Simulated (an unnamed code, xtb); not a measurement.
# Ranking isomers of C4H4BrCl

9 gas-phase structures of C4H4BrCl, from a drawn sample of its isomers (lower ones may exist). Each was relaxed with GFN2-xTB; where two conformers were screened, the lower at r2SCAN-D4/def2-SVP is listed:

A. `C=C/C(Br)=C\Cl`, a singlet
B. `Cl[C@@]1(Br)[C@@H]2C[C@@H]21`, a singlet
C. `C#CC[C@H](Cl)Br`, a singlet
D. `Cl/C=C1\C[C@@H]1Br`, a singlet
E. `CC1=C(Br)[C@@H]1Cl`, a singlet
F. `Cl[C@]12C[C@]1(Br)C2`, a singlet
G. `ClC1=C[C@H](Br)C1`, a singlet
H. `CC#C[C@H](Cl)Br`, a singlet
I. `C=C(Cl)C(=C)Br`, a singlet

Question: Estimate their order in r2SCAN-D4/def2-SVP energy at these geometries, lowest first.

Answer: Calculated order at r2SCAN-D4/def2-SVP: A (0.0), I (0.8), G (4.1), D (16.1), H (18.9), E (20.8), B (21.8), C (22.1), F (25.5) kcal/mol. Less than 1 kcal/mol parts A and I; E and B; B and C, so the order within those pairs means little.

Energies above the lowest of each column, in kcal/mol; the last columns are at B3LYP/def2-SVP geometries and were run for some of them only (a dash: not run or not comparable):

```json
{"structure": "A", "GFN2-xTB": "4.4", "HF/STO-3G": "14.3", "r2SCAN-D4/def2-SVP": "0.0", "B3LYP/def2-SVP": "0.0", "CCSD(T)/def2-SVP + ΔMP2/def2-TZVPP": "0.0"}
{"structure": "I", "GFN2-xTB": "4.1", "HF/STO-3G": "14.3", "r2SCAN-D4/def2-SVP": "0.8", "B3LYP/def2-SVP": "1.3", "CCSD(T)/def2-SVP + ΔMP2/def2-TZVPP": "0.0"}
{"structure": "G", "GFN2-xTB": "0.0", "HF/STO-3G": "0.0", "r2SCAN-D4/def2-SVP": "4.1", "B3LYP/def2-SVP": "6.1", "CCSD(T)/def2-SVP + ΔMP2/def2-TZVPP": "6.2"}
{"structure": "D", "GFN2-xTB": "10.2", "HF/STO-3G": "19.8", "r2SCAN-D4/def2-SVP": "16.1", "B3LYP/def2-SVP": "17.8", "CCSD(T)/def2-SVP + ΔMP2/def2-TZVPP": "–"}
{"structure": "H", "GFN2-xTB": "12.6", "HF/STO-3G": "14.6", "r2SCAN-D4/def2-SVP": "18.9", "B3LYP/def2-SVP": "16.7", "CCSD(T)/def2-SVP + ΔMP2/def2-TZVPP": "–"}
{"structure": "E", "GFN2-xTB": "23.4", "HF/STO-3G": "19.2", "r2SCAN-D4/def2-SVP": "20.8", "B3LYP/def2-SVP": "–", "CCSD(T)/def2-SVP + ΔMP2/def2-TZVPP": "–"}
{"structure": "B", "GFN2-xTB": "19.1", "HF/STO-3G": "29.1", "r2SCAN-D4/def2-SVP": "21.8", "B3LYP/def2-SVP": "–", "CCSD(T)/def2-SVP + ΔMP2/def2-TZVPP": "–"}
{"structure": "C", "GFN2-xTB": "18.7", "HF/STO-3G": "19.5", "r2SCAN-D4/def2-SVP": "22.1", "B3LYP/def2-SVP": "–", "CCSD(T)/def2-SVP + ΔMP2/def2-TZVPP": "–"}
{"structure": "F", "GFN2-xTB": "21.0", "HF/STO-3G": "25.0", "r2SCAN-D4/def2-SVP": "25.5", "B3LYP/def2-SVP": "–", "CCSD(T)/def2-SVP + ΔMP2/def2-TZVPP": "–"}
```

CCSD(T)/def2-SVP + ΔMP2/def2-TZVPP puts I lowest of those it was run on, with A within 1 kcal/mol; GFN2-xTB picks G, HF/STO-3G picks G. CCSD(T)/def2-SVP + ΔMP2/def2-TZVPP orders those it was run on as I (0.0), A (0.0), G (6.2) kcal/mol. Less than 1 kcal/mol parts I and A, so the order within that pair means little. Flexible structures stand in one conformer each, not always the lowest. Frequencies (GFN2-xTB) were run for A, G, I alone. ΔMP2 is the change of the MP2 energy from the smaller to the larger basis.

Over these structures GFN2-xTB departs from r2SCAN-D4/def2-SVP by 3.5 kcal/mol on average once a common shift is removed. The r2SCAN-D4/def2-SVP energy: about 2.6 s on a shared host (unnamed code).

Hardware for the timed runs behind this: 2 threads of Intel Xeon at 2.7 GHz. The machines were shared, and the unnamed code was a development build.
